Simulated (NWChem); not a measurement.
```csv
,SMILES,formula,geometry optimised at
A,C[C@@H](F)Cl,C2H4ClF,PBE0/def2-SVP
B,C(C)(C)B,C3H9B,B3LYP/6-31G* (spherical d)
C,C[Si@@H](O)[SiH3],CH8OSi2,PBE0/def2-SVP
D,BS,BH3S,PBE0/def2-SVP
```

**Question.** Rank by static isotropic polarisability, lowest first, as NWChem gives it at PBE0/6-31+G*. Flexible species stand in one conformer each, which need not be the lowest.

**Answer.** D (32.5 bohr³), A (36.8 bohr³), B (49.6 bohr³), C (69.3 bohr³)
